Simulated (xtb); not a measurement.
xtb input (GFN-FF):

```bash
xtb mol.xyz --gfnff --opt tight --chrg 0 --uhf 1
```
mol.xyz:
```
6

Si    -1.02909718     0.09598792     0.19603010
P      1.16264179    -0.17498748    -0.28686021
H     -1.82509624    -0.83302336    -0.63823404
H     -1.45804519     1.48794000    -0.08774552
H     -1.28854722    -0.19745417     1.62733475
H      1.53942232     0.82351881     0.65712658
```

End of the output:

```
         :::::::::::::::::::::::::::::::::::::::::::::::::::::
         ::                     SUMMARY                     ::
         :::::::::::::::::::::::::::::::::::::::::::::::::::::
         :: total energy              -0.497130912158 Eh    ::
         :: gradient norm              0.000168211728 Eh/a0 ::
         ::.................................................::
         :: bond energy               -0.525469328966 Eh    ::
         :: angle energy               0.012971151651 Eh    ::
         :: torsion energy             0.000025345886 Eh    ::
         :: repulsion energy           0.017873778188 Eh    ::
         :: electrostat energy        -0.000326767820 Eh    ::
         :: dispersion energy         -0.002204943768 Eh    ::
         :: HB energy                  0.000000000000 Eh    ::
         :: XB energy                  0.000000000000 Eh    ::
         :: bonded atm energy         -0.000000147329 Eh    ::
         :: external energy            0.000000000000 Eh    ::
         :: add. restraining           0.000000000000 Eh    ::
         :: total charge               0.000000000000 e     ::
         :::::::::::::::::::::::::::::::::::::::::::::::::::::

           -------------------------------------------------
          |                Property Printout                |
           -------------------------------------------------

molecular dipole:
                 x           y           z       tot (Debye)
 q only:       -0.067       0.030       0.036       0.209
           -------------------------------------------------
          |                Geometry Summary                 |
           -------------------------------------------------

      molecular mass/u    :       63.0910237
   center of mass at/Å    :        0.0524906       0.0426428       0.0367172
  moments of inertia/u·Å² :        0.6475021E+01   0.8701544E+02   0.8831304E+02
rotational constants/cm⁻¹ :        0.2603487E+01   0.1937315E+00   0.1908850E+00

 * 5 selected distances

     #   Z          #   Z                                           value/Å
     1  14 Si       2  15 P                                       2.2063584 (max)
     1  14 Si       3   1 H                                       1.4588360
     1  14 Si       4   1 H                                       1.4589302
     1  14 Si       5   1 H                                       1.4589302
     2  15 P        6   1 H                                       1.3586638 (min)

 * 3 distinct bonds (by element types)

   Z      Z             #   av. dist./Å        max./Å        min./Å
   1 H   14 Si          3     1.4588988     1.4589302     1.4588360
   1 H   15 P           1     1.3586638     1.3586638     1.3586638
  14 Si  15 P           1     2.2063584     2.2063584     2.2063584

optimized geometry written to: xtbopt.xyz

           -------------------------------------------------
          | TOTAL ENERGY               -0.497130912158 Eh   |
          | GRADIENT NORM               0.000168211728 Eh/α |
Note: The following floating-point exceptions are signalling: IEEE_UNDERFLOW_FLAG IEEE_DENORMAL
normal termination of xtb
           -------------------------------------------------
########################################################################
[WARNING] Runtime exception occurred
-1- gfnff_setup: Could not read topology file.
########################################################################

------------------------------------------------------------------------
------------------------------------------------------------------------
 total:
 SCF:
 ANC optimizer:
```
